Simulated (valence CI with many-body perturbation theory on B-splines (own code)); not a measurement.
## E1 line list for Bh94+

Method: relativistic CI+MBPT: three valence electrons over a frozen Dirac-Fock core [Ne], a basis of 11 s, 11 p, 9 d, 7 f, 5 g, 2 h, 1 i functions for each j, with the one-electron correlation potential Σ1, the two-electron term Σ2, the three-electron term Σ3, Breit, model QED; selected CI, second order for the rest (own B-spline code, finite nucleus).

No measured spectrum was set against this ion. As an estimate, large intervals hold to a few tenths of a per cent, small ones and those within an open d or f shell to about a per cent.

Lines 201 to 245 of 245 in falling wavelength, among levels below 6358.5 eV, chosen from the strongest by gf and those to the six lowest levels. Wavelengths and rates use the calculated energies. Electric multipoles are in the length gauge, E1 and E2 with the static RPA response of the core. Weak lines are less certain than strong ones. Lines between different terms over intervals too small for the method are left out, as are lines whose strength nearly cancels. The highest levels of a list are the least certain.

Levels are named by their leading jj configuration (3d3/2^4 stands for four electrons in 3d with j = 3/2), which in mixed levels can hold well under half, so a name can repeat and another be missing. Letters in brackets count levels of one name in rising energy.

```
λ vac (Å)                          Upper                       Lower   A (s⁻¹)  log gf  Branch %
    3.942         (3s 3p1/2 3d5/2) J=3/2          (3s 3p1/2^2) J=1/2  1.75e+12   -1.79      40.9
    3.942     (3s 3p3/2 3d5/2) J=3/2 [a]      (3s 3p1/2 3p3/2) J=5/2  8.55e+09   -4.10       0.1
    3.930     (3s 3p3/2 3d5/2) J=5/2 [a]  (3s 3p1/2 3p3/2) J=3/2 [a]  5.08e+09   -4.15       0.0
    3.924         (3s 3p3/2 3d5/2) J=1/2  (3s 3p1/2 3p3/2) J=3/2 [b]  4.14e+11   -2.72       8.5
    3.911     (3s 3p3/2 3d5/2) J=7/2 [b]      (3s 3p1/2 3p3/2) J=5/2  5.34e+11   -2.01       0.5
    3.904     (3s 3p3/2 3d5/2) J=3/2 [a]  (3s 3p1/2 3p3/2) J=3/2 [a]  2.53e+11   -2.64       2.0
    3.898     (3s 3p3/2 3d5/2) J=5/2 [b]  (3s 3p1/2 3p3/2) J=3/2 [b]  3.82e+11   -2.28       0.4
    3.875     (3s 3p3/2 3d5/2) J=3/2 [b]      (3s 3p1/2 3p3/2) J=5/2  3.62e+11   -2.49       0.3
    3.872     (3s 3p3/2 3d5/2) J=5/2 [b]      (3s 3p1/2 3p3/2) J=5/2  1.35e+11   -2.74       0.1
    3.838     (3s 3p3/2 3d5/2) J=3/2 [b]  (3s 3p1/2 3p3/2) J=3/2 [a]  8.93e+09   -4.10       0.0
    3.835     (3s 3p3/2 3d5/2) J=5/2 [b]  (3s 3p1/2 3p3/2) J=3/2 [a]  9.01e+10   -2.92       0.1
    3.809  (3p1/2 3p3/2 3d3/2) J=5/2 [a]          (3s^2 3p3/2) J=3/2  1.53e+10   -3.70       0.0
    3.775          (3p1/2 3d3/2^2) J=5/2  (3s 3p1/2 3p3/2) J=3/2 [b]  5.25e+10   -3.17       0.3
    3.750          (3p1/2^2 3d3/2) J=3/2          (3s^2 3p1/2) J=1/2  2.61e+10   -3.66       6.8
    3.750          (3p1/2 3d3/2^2) J=5/2      (3s 3p1/2 3p3/2) J=5/2  1.18e+10   -3.82       0.1
    3.742             (3s 3d3/2^2) J=3/2          (3s^2 3p3/2) J=3/2  4.50e+09   -4.42       0.0
    3.735  (3p1/2 3p3/2 3d3/2) J=5/2 [b]          (3s^2 3p3/2) J=3/2  6.30e+10   -3.10       0.1
    3.727  (3p1/2 3p3/2 3d3/2) J=1/2 [b]          (3s^2 3p3/2) J=3/2  1.17e+10   -4.31       0.0
    3.716          (3p1/2 3d3/2^2) J=5/2  (3s 3p1/2 3p3/2) J=3/2 [a]  7.71e+09   -4.02       0.0
    3.697  (3p1/2 3p3/2 3d3/2) J=3/2 [b]          (3s^2 3p3/2) J=3/2  1.45e+10   -3.93       0.0
    3.690          (3p1/2 3d3/2^2) J=1/2  (3s 3p1/2 3p3/2) J=3/2 [b]  6.78e+09   -4.56       0.0
    3.687          (3p1/2 3d3/2^2) J=3/2  (3s 3p1/2 3p3/2) J=3/2 [b]  3.56e+10   -3.54       0.0
    3.673             (3s 3d3/2^2) J=5/2          (3s^2 3p3/2) J=3/2  2.26e+10   -3.56       0.0
    3.664          (3p1/2 3d3/2^2) J=3/2      (3s 3p1/2 3p3/2) J=5/2  1.03e+09   -5.08       0.0
    3.631          (3p1/2 3d3/2^2) J=3/2  (3s 3p1/2 3p3/2) J=3/2 [a]  1.89e+09   -4.83       0.0
    3.315  (3p1/2 3p3/2 3d5/2) J=5/2 [a]          (3s^2 3p3/2) J=3/2  8.94e+08   -5.05       0.0
    3.285     (3s 3d3/2 3d5/2) J=5/2 [a]          (3s^2 3p3/2) J=3/2  1.30e+09   -4.90       0.0
    3.284      (3p1/2 3p3/2 3d5/2) J=1/2          (3s^2 3p3/2) J=3/2  4.63e+09   -4.83       0.0
    3.245     (3s 3d3/2 3d5/2) J=5/2 [b]          (3s^2 3p3/2) J=3/2  5.72e+09   -4.27       0.0
    3.233     (3s 3d3/2 3d5/2) J=3/2 [b]          (3s^2 3p3/2) J=3/2  5.16e+09   -4.49       0.0
    3.222         (3s 3d3/2 3d5/2) J=1/2          (3s^2 3p3/2) J=3/2  2.16e+10   -4.17       0.0
    2.490          (3p1/2 3p3/2^2) J=3/2          (3s 3p1/2^2) J=1/2  2.03e+09   -5.12       0.0
    2.481     (3s 3p3/2 3d3/2) J=3/2 [a]          (3s 3p1/2^2) J=1/2  9.56e+09   -4.45       0.0
    2.475          (3p1/2 3p3/2^2) J=1/2          (3s 3p1/2^2) J=1/2  3.88e+10   -4.15       0.0
    2.472             (3s 3p3/2^2) J=1/2          (3s^2 3p1/2) J=1/2  4.05e+10   -4.13       0.0
    2.466             (3s 3p3/2^2) J=3/2          (3s^2 3p1/2) J=1/2  1.58e+10   -4.24       0.0
    2.451     (3s 3p3/2 3d3/2) J=3/2 [b]          (3s 3p1/2^2) J=1/2  4.89e+09   -4.75       0.0
    2.436     (3s 3p3/2 3d3/2) J=1/2 [b]          (3s 3p1/2^2) J=1/2  4.00e+09   -5.15       0.0
    2.256         (3s 3p3/2 3d5/2) J=1/2          (3s 3p1/2^2) J=1/2  1.05e+10   -4.80       0.2
    2.248     (3s 3p3/2 3d5/2) J=3/2 [b]          (3s 3p1/2^2) J=1/2  6.30e+09   -4.72       0.0
    2.028      (3p1/2 3p3/2 3d5/2) J=1/2          (3s^2 3p1/2) J=1/2  1.03e+10   -4.90       0.1
    2.024     (3s 3d3/2 3d5/2) J=3/2 [a]          (3s^2 3p1/2) J=1/2  1.17e+10   -4.54       0.0
    2.024  (3p1/2 3p3/2 3d5/2) J=3/2 [b]          (3s^2 3p1/2) J=1/2  1.10e+10   -4.57       0.0
    2.008     (3s 3d3/2 3d5/2) J=3/2 [b]          (3s^2 3p1/2) J=1/2  7.15e+10   -3.76       0.1
    2.004         (3s 3d3/2 3d5/2) J=1/2          (3s^2 3p1/2) J=1/2  8.05e+10   -4.01       0.1
```

Run time: the run behind this took 71 s of wall time on one thread of AMD EPYC 9R45 (Zen 5). The host was shared with other jobs.
